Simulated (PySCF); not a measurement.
Isomers of CH3B2N. Isolated molecules, 0 K electronic values unless said otherwise. One relaxed conformer stands for each flexible species; it need not be the lowest. Strings in code marks are SMILES.

The numbers are results of ωB97X-D3(BJ)/def2-TZVP // PBE0-D3(BJ)/def2-TZVP (PySCF 2.14.0), not measurements. All candidates: neutral, multiplicity 1. Excitations are Tamm–Dancoff values on a coarser integration grid. The basis has no diffuse functions, so Rydberg states are missing or too high.

| Property | Value |
|---|---|
| HOMO | -9.25 eV |
| HOMO–LUMO gap | 9.01 eV |
| T1 excitation (TDA) | 2.50 eV |

Identify which member has these values.
A. `C=BB=N`
B. `B=C=BN`
C. `BBC#N`
D. `BB=C=N`

A, `C=BB=N`. The others give `BBC#N`: -11.53 eV, 10.69 eV, 4.01 eV; `B=C=BN`: -8.69 eV, 9.57 eV, 3.24 eV; `BB=C=N`: -8.54 eV, 7.61 eV, 0.79 eV
